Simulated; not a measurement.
Og, configuration [Rn] 5f14 6d10 7s2 7p5 6f1 (a chosen configuration; the ground configuration is not known). Calculated with a radial shooting solver on a logarithmic mesh with Libxc functionals: scalar-relativistic Kohn-Sham, LDA (Slater exchange, Perdew-Wang correlation), spin-polarised, spherical densities, point nucleus; open shells are filled with parallel spins first (spin-orbit coupling, left out, can overturn this in heavy ions).

Local quantities along the radius. ELF = 1/(1 + alpha^2) is the electron localisation function; alpha = (tau - tau_W)/tau_unif compares the Pauli kinetic energy density with that of the uniform gas (summed over spins); s = |grad rho|/(2 (3 pi^2)^(1/3) rho^(4/3)) is the reduced gradient. tau is taken from the large components.

r (bohr)	ELF	alpha	s
0.0004264	1.000	0.007146	1.480
0.0005125	1.000	0.008383	1.345
0.000616	1.000	0.009913	1.228
0.0007464	1.000	0.01193	1.123
0.0008972	1.000	0.01441	1.039
0.001078	1.000	0.01765	0.9682
0.001296	1.000	0.02197	0.9103
0.001558	0.999	0.02788	0.8645
0.001888	0.999	0.03660	0.8288
0.002269	0.998	0.04882	0.8059
0.002728	0.996	0.06715	0.7937
0.003279	0.991	0.09563	0.7920
0.003941	0.980	0.1415	0.7997
0.004776	0.953	0.2220	0.8153
0.00574	0.889	0.3538	0.8310
0.0069	0.754	0.5717	0.8335
0.008294	0.555	0.8954	0.7984
0.01005	0.383	1.269	0.6921
0.01208	0.328	1.431	0.5296
0.01452	0.388	1.257	0.3747
0.01745	0.537	0.9294	0.2953
0.02098	0.685	0.6782	0.2972
0.02542	0.758	0.5643	0.3532
0.03056	0.736	0.5995	0.4271
0.03673	0.602	0.8132	0.4827
0.04415	0.411	1.198	0.4500
0.05307	0.351	1.358	0.3019
0.0643	0.493	1.014	0.1932
0.07729	0.659	0.7193	0.2298
0.0929	0.678	0.6888	0.3346
0.1117	0.515	0.9708	0.4093
0.1342	0.349	1.365	0.3146
0.1626	0.467	1.069	0.1667
0.1955	0.664	0.7111	0.2219
0.235	0.672	0.6989	0.3789
0.2825	0.451	1.103	0.4995
0.3395	0.302	1.519	0.3402
0.4114	0.523	0.9545	0.1925
0.4945	0.646	0.7401	0.2925
0.5944	0.561	0.8841	0.4187
0.7145	0.446	1.115	0.4591
0.8588	0.466	1.070	0.4297
1.041	0.550	0.9041	0.4605
1.251	0.540	0.9225	0.5485
1.503	0.477	1.048	0.6292
1.807	0.460	1.084	0.6790
2.172	0.519	0.9632	0.7492
2.632	0.589	0.8360	0.9339
3.164	0.574	0.8611	1.304
3.803	0.422	1.169	2.013
4.571	0.144	2.434	3.386
5.539	0.005	14.17	5.748
6.658	0.000	57.28	3.699
8.003	0.001	28.09	0.5867
9.619	0.004	15.29	0.5978
11.56	0.011	9.604	0.1446
14.01	0.021	6.794	0.3752
16.84	0.028	5.944	0.9955
20.24	0.021	6.791	1.971
24.33	0.008	10.85	3.868
29.25	0.002	25.43	8.217
35.44	0.000	94.75	20.54

On this mesh the ELF has minima near r = 0.012, 0.053, 0.13, 0.34, 0.71, 1.8 bohr, which separate the shells, and maxima near 0.025 (0.76), 0.093 (0.68), 0.23 (0.67), 0.49 (0.65), 1.0 (0.55), 2.6 (0.59).

The calculation behind this took 0.46 s of wall time on one thread of Arm Neoverse V2. The host was shared with other jobs.
